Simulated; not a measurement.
Neutral actinium, 89 electrons, occupied as [Rn] 6d1 7s2. All-electron calculation, Dirac Kohn-Sham, exchange-only PBE, spin-unpolarised, spherical densities, finite nucleus; open shells fill j = l - 1/2 first; Fermi nuclear charge, rms radius 5.6697 fm. Program: a radial shooting solver on a logarithmic mesh with Libxc functionals.

Normalised radial functions P(r) = r R(r) (large component), r in bohr:

| r | 5d3/2 |
|---|---|
| 0.0007769 | 0.0000 |
| 0.001078 | 0.0001 |
| 0.001485 | 0.0001 |
| 0.002045 | 0.0003 |
| 0.002839 | 0.0006 |
| 0.00391 | 0.0012 |
| 0.005385 | 0.0025 |
| 0.007475 | 0.0055 |
| 0.01029 | 0.0118 |
| 0.01418 | 0.0250 |
| 0.01968 | 0.0523 |
| 0.0271 | 0.1025 |
| 0.03762 | 0.1894 |
| 0.05181 | 0.3086 |
| 0.07135 | 0.4246 |
| 0.09904 | 0.4367 |
| 0.1364 | 0.2137 |
| 0.1878 | -0.2421 |
| 0.2607 | -0.6294 |
| 0.3591 | -0.4639 |
| 0.4945 | 0.2843 |
| 0.6865 | 1.0400 |
| 0.9453 | 1.1528 |
| 1.302 | 0.7291 |
| 1.807 | 0.2698 |
| 2.489 | 0.0576 |
| 3.427 | 0.0061 |
| 4.758 | 0.0002 |
| 6.552 | 0.0000 |
| 9.023 | 0.0000 |
| 12.53 | 0.0000 |

5d3/2: eigenvalue -82.103 eV, 2 radial nodes at r = 0.160, 0.445 bohr, <r> = 0.945 bohr, 90 % of the charge inside 1.38 bohr.

Cost: the calculation behind this took 0.16 s of wall time on one thread (processor not recorded).
